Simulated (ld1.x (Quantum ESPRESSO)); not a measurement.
Pseudopotential generation for Ag (Z = 47): ultrasoft, BLYP, scalar-relativistic.

ld1.x (Quantum ESPRESSO) 7.5 input, shortened:

```
&input
   title='Ag', zed=47., rel=1, dft='BLYP', iswitch=3,
   config='[Kr] 4d10 5s1 5p0'
 /
 &inputp
   pseudotype=3, tm=.true., lloc=-2, rcloc=1.30,
   nlcc=.true., new_core_ps=.true., rcore=1.65,
   which_augfun='PSQ', rmatch_augfun_nc=.true.
 /
6
4S  1  0   2.00   0.00  1.60  1.95  0.0
5S  2  0   1.00   0.00  1.60  1.95  0.0
4P  2  1   6.00   0.00  1.35  1.70  0.0
5P  3  1   0.00   0.00  1.35  1.70  0.0
4D  3  2  10.00   0.00  1.55  1.80  0.0
4D  3  2   0.00  -0.20  1.55  1.80  0.0
 &test
   configts(1)='4s2 4p6 4d10 5s1 5p0'
 /
```

All-electron outer shells of the reference configuration (BLYP, scalar-relativistic, ld1.x):

```json
{"shell": "3p", "level (eV)": "-557.43", "outermost node (bohr)": "0.15", "outermost maximum (bohr)": "0.32"}
{"shell": "3d", "level (eV)": "-358.50", "outermost node (bohr)": "–", "outermost maximum (bohr)": "0.27"}
{"shell": "4s", "level (eV)": "-94.96", "outermost node (bohr)": "0.44", "outermost maximum (bohr)": "0.82"}
{"shell": "4p", "level (eV)": "-58.45", "outermost node (bohr)": "0.44", "outermost maximum (bohr)": "0.87"}
{"shell": "4d", "level (eV)": "-7.33", "outermost node (bohr)": "0.43", "outermost maximum (bohr)": "1.04"}
{"shell": "5s", "level (eV)": "-4.45", "outermost node (bohr)": "1.11", "outermost maximum (bohr)": "2.49"}
{"shell": "5p", "level (eV)": "-0.77", "outermost node (bohr)": "1.25", "outermost maximum (bohr)": "3.86"}
```

Q: Does the generator finish with these settings?

A: Yes, a potential is produced and its reference levels are reproduced.

Q: Estimate the cutoffs (Ry, on a coarse ladder) from which the occupation-weighted sum of valence levels, in a spherical-Bessel basis at the reference potential, stays within 10 and 1 mRy of its value at 400 Ry.

A: 45 Ry and 70 Ry.

Q: What does a ghost test show?

A: No extra level below or beside the all-electron valence levels (s, p, d, f tested).

Q: Is the overlap operator S = 1 + Σ q|β⟩⟨β| positive definite (Bessel basis up to 400 Ry)?

A: Yes: its lowest eigenvalue is 0.06 (s channel).

Its largest configuration-test error is -3.3 meV (4s2 4p6 4d9 5s0 5p0). Test run stopped at test 3 of 7 (negative rho).

The calculation behind this took 6 s (wall time) on one thread (processor not recorded).
